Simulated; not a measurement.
Reactions of `[SiH3]N=CN[SiH3]`.

Isolated molecules relaxed with PBE0-D4/def2-TZVP; ΔE leaves out vibrations. CBS: MP2 limit from def2 TZ/QZ plus the TZ coupled-cluster correction, frozen cores. This one scheme is used for every species. Double bonds are as drawn, so ΔE can hold a change between cis and trans. Functionals use def2-TZVPP. For Br, Ge outer-core shells are correlated without core-valence functions, which leaves a few kJ/mol of doubt a bond. Scalar relativity is left out up to krypton. Each species was taken in one conformer, which may not be the lowest.

```tsv
reaction	CCSD(T)/CBS(def2) (eV)
`[SiH3]/N=C\N[SiH3]` → `N=C([SiH3])[SiH2]N`	0.53
`[SiH3]/N=C\N[SiH3]` → `[SiH3][SiH]1NCN1`	0.38
`[SiH3]/N=C\N[SiH3]` + `[OH][GeH]([F])[SH]` → `[OH][GeH]([F])[S][SiH3]` + `N/C=N/[SiH3]`	?
`[SiH3]/N=C\N[SiH3]` + `[CH3][Al]([OH])[OH]` → `[OH][Al]([OH])[SiH3]` + `C/N=C/N[SiH3]`	0.87
`[SiH3]/N=C\N[SiH3]` + `C=N` → `C=N/C=N/[SiH3]` + `N[SiH3]`	?
`[SiH3]/N=C\N[SiH3]` → `N/C=N/[SiH3]` + `[SiH2]`	2.75
`[SiH3]/N=C\N[SiH3]` + `C=C(N)Br` → `C=C(Br)N[SiH3]` + `N/C=N/[SiH3]`	-0.22
`[SiH3]/N=C\N[SiH3]` → `N=C[SiH2][SiH2]N`	0.42
`[SiH3]/N=C\N[SiH3]` + `BN` → `BN[SiH3]` + `N/C=N/[SiH3]`	-0.09
`[SiH3]/N=C\N[SiH3]` + `C=C[SiH](O)F` → `C=C[SiH](F)O[SiH3]` + `N/C=N/[SiH3]`	?
```

**Question.** Fill in the missing values. (Estimate.)

**Answer.** The calculation gave: `[SiH3]/N=C\N[SiH3]` + `[OH][GeH]([F])[SH]` → `[OH][GeH]([F])[S][SiH3]` + `N/C=N/[SiH3]`: -0.35 eV; `[SiH3]/N=C\N[SiH3]` + `C=N` → `C=N/C=N/[SiH3]` + `N[SiH3]`: +0.07 eV; `[SiH3]/N=C\N[SiH3]` + `C=C[SiH](O)F` → `C=C[SiH](F)O[SiH3]` + `N/C=N/[SiH3]`: -0.78 eV.

Largest T1 diagnostic: 0.015, for `C=N/C=N/[SiH3]`.

Wall times of runs on species here (3 to 13 atoms): PBE0-D4/def2-TZVPP single point (20 runs), 0.25 to 4.9 s each on 2 to 4 threads, plus one NVIDIA H100 GPU for one of the runs; CCSD(T)/def2-TZVPP single point (20 runs), 0.35 s to 5.9 min each on 2 to 4 threads, plus one NVIDIA H100 GPU for one of the runs. They ran on various Arm Neoverse and Intel Xeon processors (where recorded). Some hosts and some GPUs were shared with other jobs. The program was a development build.
